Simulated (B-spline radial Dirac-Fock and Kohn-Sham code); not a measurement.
Core-level shifts of francium with charge state

The computed values come from an atomic code on a B-spline grid: multi-electron Dirac-Fock with separately optimised hole states, Breit and Lamb-shift corrections added in first order. Each ion is free and in its tabulated ground configuration. Correlation energy is missing from these numbers.

Reference: Fr²⁹⁺, [Kr] 4d10 4f12, with K 102033.6 eV, L1 19533.7 eV, M1 5525.5 eV, N4 1422.2 eV, N6,7 1077.2 eV, Kα1 (K-L3) 86114.3 eV, Kβ1 (K-M3) 97500.3 eV, Lα1 (L3-M5) 12049.0 eV. Shifts from it, in eV (a dash: the subshell is empty, belongs to an open shell averaged over j, or its hole state is left out as unreliable):

| ion | configuration | K | L1 | M1 | N4 | N6,7 | Kα1 | Kβ1 | Lα1 |
| --- | --- | --- | --- | --- | --- | --- | --- | --- | --- |
| Fr³⁰⁺ | [Kr] 4d10 4f11 | +66.2 | +67.7 | +68.2 | +56.5 | +58.6 | -1.43 | -1.57 | -0.27 |
| Fr³¹⁺ | [Kr] 4d10 4f10 | +133.9 | +136.9 | +137.8 | +114.0 | +118.3 | -2.91 | -3.08 | -0.45 |
| Fr³²⁺ | [Kr] 4d10 4f9 | +203.1 | +207.6 | +208.8 | +172.4 | +179.0 | -4.44 | -4.53 | -0.55 |
| Fr³³⁺ | [Kr] 4d10 4f8 | +273.7 | +279.8 | +281.3 | +231.7 | +240.9 | -6.03 | -5.90 | -0.55 |
| Fr³⁴⁺ | [Kr] 4d10 4f7 | +345.7 | +353.6 | +355.2 | +291.8 | +303.8 | -7.67 | -7.20 | -0.46 |
| Fr³⁵⁺ | [Kr] 4d10 4f6 | +419.2 | +428.8 | +430.4 | +352.9 | +367.9 | -9.36 | -8.40 | -0.26 |
| Fr³⁶⁺ | [Kr] 4d10 4f5 | +494.2 | +505.6 | +507.1 | +414.9 | +432.9 | -11.11 | -9.50 | +0.06 |
| Fr³⁷⁺ | [Kr] 4d10 4f4 | +570.6 | +583.8 | +585.1 | +477.7 | +499.1 | -12.90 | -10.50 | +0.49 |
| Fr³⁸⁺ | [Kr] 4d10 4f3 | +648.4 | +663.5 | +664.5 | +541.4 | +566.2 | -14.75 | -11.38 | +1.05 |
| Fr³⁹⁺ | [Kr] 4d10 4f2 | +727.6 | +744.7 | +745.2 | +606.0 | +634.4 | -16.65 | -12.14 | +1.73 |

Over this range K (1s) moves by +727.6 eV and Kα1 by -16.6 eV: a line is a difference of two levels that shift in the same direction.
